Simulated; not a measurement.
A nudged elastic band was laid between two geometries of H2 + H2O2Zn (7 atoms, charge 0, multiplicity 1).

Computed with RKS BLYP-D4/def2-SVP.

```yaml
movable_images: 5
climbing_image: yes
spring: 5.0 eV/Å²
optimiser: quadratic models (default)
start_path: through a guess of the saddle point
force_threshold: 0.05 eV/Å
iteration_limit: 60
end_points: relaxed
```

First end point:

```xyz
7
Properties=species:S:1:pos:R:3
Zn -0.505 -0.014 -0.171
O -0.258 0.345 1.574
H -0.475 -0.431 2.129
O -0.855 -0.180 -1.916
H -0.058 -0.465 -2.407
H 2.607 -0.822 1.844
H 1.923 -0.474 1.775
```

Last end point:

```xyz
7
Properties=species:S:1:pos:R:3
Zn 1.360 -0.314 0.024
O -0.075 0.073 1.718
H -0.685 -0.008 0.920
O -0.337 -0.468 -0.706
H -0.489 -0.270 -1.647
H 2.871 -0.331 0.267
H -0.266 -0.723 2.253
```

Task: Which bonds break or form, and what moves?

Result: Bonds broken: H6–H7. Bonds formed: Zn1–H6, O2–H7. H2 + H2O2Zn becomes H4O2Zn.

Task: What energy profile does the band end with?

Result: The forces met the threshold. The highest image is number 2 of 0 to 6, 81.1 kJ/mol above the first end and 132.3 kJ/mol above the last; the last end lies 51.2 kJ/mol below the first. A vibrational analysis at the climbing image gives one clearly imaginary mode, 1091i cm⁻¹: a first-order saddle point. The orbitals stay closed-shell, which can raise the energy where a bond breaks towards radicals; this wasn't checked here.

| image | path coordinate (Å) | energy (kJ/mol) | H6–H7 (Å) | Zn1–H6 (Å) | O2–H7 (Å) |
| --- | --- | --- | --- | --- | --- |
| 0 | 0.00 | 0.0 | 0.77 | 3.79 | 2.34 |
| 1 | 1.07 | 5.1 | 0.78 | 2.99 | 2.16 |
| 2 | 2.14 | 81.1 | 1.02 | 1.93 | 1.30 |
| 3 | 3.05 | -8.1 | 1.94 | 1.57 | 0.99 |
| 4 | 3.96 | -24.0 | 2.73 | 1.55 | 0.98 |
| 5 | 4.88 | -38.1 | 3.29 | 1.53 | 0.98 |
| 6 | 5.79 | -51.2 | 3.73 | 1.53 | 0.98 |

Task: What is the geometry of the highest image?

Result: 
```xyz
7
Properties=species:S:1:pos:R:3:forces:R:3
Zn 0.249 -0.203 -0.028 0.03 -0.01 0.00
O 0.044 0.203 1.892 -0.02 0.03 0.03
H -0.559 -0.358 2.426 0.00 -0.02 -0.01
O -0.540 -0.238 -1.649 -0.03 0.01 -0.02
H 0.094 -0.510 -2.341 0.02 0.00 0.01
H 1.885 -0.610 0.913 0.01 0.00 -0.01
H 1.204 -0.324 1.614 -0.01 -0.01 -0.01
```

Task: What are the harmonic wavenumbers there?

Result: 1091i, 137, 152, 218, 391, 506, 652, 696, 764, 808, 1289, 1545, 1878, 3624, 3666 cm⁻¹.

Time of the run: 3.2 min on 1 thread of Arm Neoverse V2, with other jobs on the host, peak memory 0.14 GiB.
